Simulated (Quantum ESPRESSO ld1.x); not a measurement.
The polonium ion Po16+, 68 electrons, occupied as [Xe] 4f14 (the NIST ground configuration). Method: Dirac Kohn-Sham, BLYP, spin-unpolarised, spherical densities, point nucleus; computed with ld1.x of Quantum ESPRESSO 7.5.

Unscreened Slater integrals over Kohn-Sham orbitals (hartree). Large and small components are both included.

F0(5p3/2,5p3/2): 1.0385
F2(5p3/2,5p3/2): 0.56424
F0(5p3/2,5p1/2): 1.0753
G2(5p3/2,5p1/2): 0.56464
F0(5p3/2,5s1/2): 1.0939
G1(5p3/2,5s1/2): 0.72041
F0(5p3/2,4f7/2): 1.2703
F2(5p3/2,4f7/2): 0.40791
G2(5p3/2,4f7/2): 0.13447
G4(5p3/2,4f7/2): 0.12180
F0(5p3/2,4f5/2): 1.2731
F2(5p3/2,4f5/2): 0.40386
G2(5p3/2,4f5/2): 0.13131
G4(5p3/2,4f5/2): 0.11928
F0(5p1/2,5p1/2): 1.1187
F0(5p1/2,5s1/2): 1.1407
G1(5p1/2,5s1/2): 0.79281
F0(5p1/2,4f7/2): 1.3509
G4(5p1/2,4f7/2): 0.15026
F0(5p1/2,4f5/2): 1.3541
G2(5p1/2,4f5/2): 0.16771
F0(5s1/2,5s1/2): 1.1644
F0(5s1/2,4f7/2): 1.3939
G3(5s1/2,4f7/2): 0.17713
F0(5s1/2,4f5/2): 1.3973
G3(5s1/2,4f5/2): 0.17304
F0(4f7/2,4f7/2): 2.1472
F2(4f7/2,4f7/2): 1.0932
F4(4f7/2,4f7/2): 0.70235
F6(4f7/2,4f7/2): 0.51029
F0(4f7/2,4f5/2): 2.1611
F2(4f7/2,4f5/2): 1.0992
F4(4f7/2,4f5/2): 0.70600
G2(4f7/2,4f5/2): 1.0919
G4(4f7/2,4f5/2): 0.70154
G6(4f7/2,4f5/2): 0.50969
F0(4f5/2,4f5/2): 2.1754
F2(4f5/2,4f5/2): 1.1056
F4(4f5/2,4f5/2): 0.70995

Timing: the calculation behind this took 1.4 s of wall time on one thread (processor not recorded).
